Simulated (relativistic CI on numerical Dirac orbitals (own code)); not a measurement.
Computed by Dirac-Coulomb-Breit CI, separate exchange-only KLI orbitals for each configuration, model QED (radiative potential, 1s self-energy scaled to tabulated hydrogen-like ionisation energies up to Z = 110 and extrapolated), unscaled Slater integrals (own radial code, finite nucleus).

The strongest absorption lines from the ground level of an ion, among the configurations computed and to levels below about 559 eV (vacuum wavelength in Å, gf): 22.307 (0.00088), 22.520 (0.13), 23.089 (0.0029), 23.154 (0.019), 23.436 (9.2), 24.568 (4), 24.893 (0.041), 25.026 (0.24).

Q: Which ion is it?
A. Rg56+
B. Rg54+
C. Md44+
D. Lv59+

A: B. Rg54+ has 57 electrons and the ground level 4s²4p⁶4d¹⁰4f¹¹ ⁴I°15/2; the strongest line goes to 4s²4p⁶4d⁹4f¹² ⁴H13/2. The pattern of lines fixes the number of electrons, and along that sequence the line energies rise steadily with the charge (about as its square where n changes within one kind of shell, about linearly where n is kept but much faster in heavy ions where fine structure, which grows about as Z⁴, sets the gap, and irregularly where shells cross), which fixes Z. Configurations outside the model, such as inner-shell arrays, can give stronger lines. At this charge energies of transitions that change n are usually good to better than 1 %, and those within a shell (Δn = 0) to a few per cent.

LS names give the leading component of a level, which can be under half, so a name can repeat, a term be missing and a line seem to break the LS rules.

The calculation behind this took 1.4 s on one thread (processor not recorded).
